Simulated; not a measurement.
Results of a calculation; reference values are marked as such.
Ge XII, configuration [Ar] 3d2.5 4p0.5 (fractional occupations, a model configuration). Level of theory: scalar-relativistic Kohn-Sham, PBEsol, spin-polarised, spherical densities, finite nucleus; open shells are filled with parallel spins first; Fermi nuclear charge, rms radius 4.0742 fm (a radial shooting solver on a logarithmic mesh with Libxc functionals).

Normalised radial functions P(r) = r R(r), r in bohr:

| r | 3p up |
|---|---|
| 0.00229 | 0.0026 |
| 0.002935 | 0.0041 |
| 0.003761 | 0.0064 |
| 0.004819 | 0.0101 |
| 0.006176 | 0.0160 |
| 0.007978 | 0.0255 |
| 0.01022 | 0.0398 |
| 0.0131 | 0.0617 |
| 0.01679 | 0.0945 |
| 0.02151 | 0.1425 |
| 0.02779 | 0.2131 |
| 0.03561 | 0.3063 |
| 0.04563 | 0.4249 |
| 0.05848 | 0.5626 |
| 0.07494 | 0.6994 |
| 0.09603 | 0.7966 |
| 0.124 | 0.7929 |
| 0.159 | 0.6205 |
| 0.2037 | 0.2404 |
| 0.261 | -0.3169 |
| 0.3345 | -0.9177 |
| 0.4286 | -1.3517 |
| 0.5537 | -1.4344 |
| 0.7096 | -1.1493 |
| 0.9093 | -0.6906 |
| 1.165 | -0.2978 |
| 1.493 | -0.0856 |
| 1.913 | -0.0148 |
| 2.472 | -0.0012 |
| 3.167 | 0.0000 |
| 4.059 | 0.0000 |

3p up: eigenvalue -401.22 eV, 1 radial node at r = 0.228 bohr, <r> = 0.574 bohr, 90 % of the charge inside 0.859 bohr.

Timing: the run behind this took 0.19 s (wall time) on one thread of Arm Neoverse N1. The host was shared with other jobs.
